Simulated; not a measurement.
Final energies of W(O)2F ([O]=[W](=[O])[F]) in kcal/mol relative to the state "doublet", each level at its own relaxed geometry (unnamed code in def2-TZVP with def2 ECPs; the program runs unrestricted). A star marks a level that ends at another structure (bonds, symmetry or shape) than PBE0. A few starts can't show that the lowest structure is among them.

The multiplicity alone is fixed; the levels may sit in different spatial states of the open shells.

The structure taken as zero, at PBE0/def2-TZVP with def2 ECPs:

```xyz
4

W      0.0802     0.1998     0.1235
O      1.5442    -0.4256    -0.4694
O     -0.4913    -0.7647     1.3999
F     -1.1331     0.9906    -1.0542
```
Charge 0, spin multiplicity 2.

```csv
state,ends at PBE0 as,PBE,r2SCAN,B3LYP (VWN5),PBE0
quartet,"bonds of the start, trigonal planar (Cs)",78.0*,72.8,71.1,(withheld)
doublet,"bonds of the start, pyramidal, angles summing to 350° (Cs)",0.0,0.0,0.0,0.0
```

Task: Estimate the withheld PBE0 energies.

Result: 
- quartet, PBE0: 70.2

* quartet, PBE: same bonds, trigonal planar (C2v); against PBE0: O–W 1.78 against 1.68/1.94 Å; sorted bond angles differing by up to 15°, perhaps another electronic state.

Spin–orbit coupling is left out, which matters for heavy atoms.
